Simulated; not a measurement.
Values are calculated unless marked as measured or tabulated.
Pr2+, configuration [Xe] 4f3.

Code: a radial shooting solver on a logarithmic mesh with Libxc functionals. Model: Dirac Kohn-Sham, LDA (Slater exchange, Perdew-Wang correlation), spin-unpolarised, spherical densities, point nucleus; open shells fill j = l - 1/2 first.

Energy parts (hartree):
part                       energy
total                  -9235.2842
kinetic                 9931.9108
electron-nucleus      -22516.5356
Hartree                 3558.9320
exchange-correlation    -209.5914

Orbitals (lengths in bohr, moments of r in powers of bohr; <r^-3> diverges for s and p1/2):
orbital,occ.,eigenvalue (hartree),<r^-3>,<1/r>,<r^4>
1s1/2,2,-1534.289,-,64.65,1.650e-06
2s1/2,2,-247.1473,-,15.27,0.0002696
2p1/2,2,-233.7012,-,15.26,0.0001690
2p3/2,4,-216.0009,7504,13.77,0.0002124
3s1/2,2,-53.65738,-,5.519,0.01092
3p1/2,2,-47.92795,-,5.436,0.01011
3p3/2,4,-44.42288,1527,5.062,0.01201
3d3/2,4,-34.39063,251.8,4.933,0.009089
3d5/2,6,-33.63432,228.2,4.838,0.009591
4s1/2,2,-11.01830,-,2.293,0.2802
4p1/2,2,-8.87512,-,2.188,0.3276
4p3/2,4,-8.11598,331.3,2.063,0.3891
4d3/2,4,-4.59227,45.25,1.841,0.6024
4d5/2,6,-4.45925,40.55,1.810,0.6370
5s1/2,2,-1.90646,-,0.8845,9.572
5p1/2,2,-1.33236,-,0.7772,16.16
5p3/2,4,-1.22705,45.51,0.7335,19.69
4f5/2,3,-0.52230,4.414,1.204,9.238
4f7/2,0,-0.50950,4.269,1.190,9.899

The highest occupied level is 4f5/2 at -14.212 eV. For comparison, the ionisation energy in NIST's Atomic Spectra Database is 21.624 eV (measured). In exact Kohn-Sham theory the highest level is minus the ionisation energy, but local and semilocal functionals leave it too shallow, through self-interaction and a potential that decays too fast; potentials with the right tail come closer. Summed over all electrons, <r^2> = 42.68 bohr^2, which gives a Langevin (diamagnetic) susceptibility term of -33.8 x 10^-6 cm^3/mol.

Beside tabulated values, note that spin-unpolarised runs miss the spin-polarisation part of the exchange energy of open shells.

Time and hardware: the calculation behind this took 0.15 s of wall time on one thread (processor not recorded).
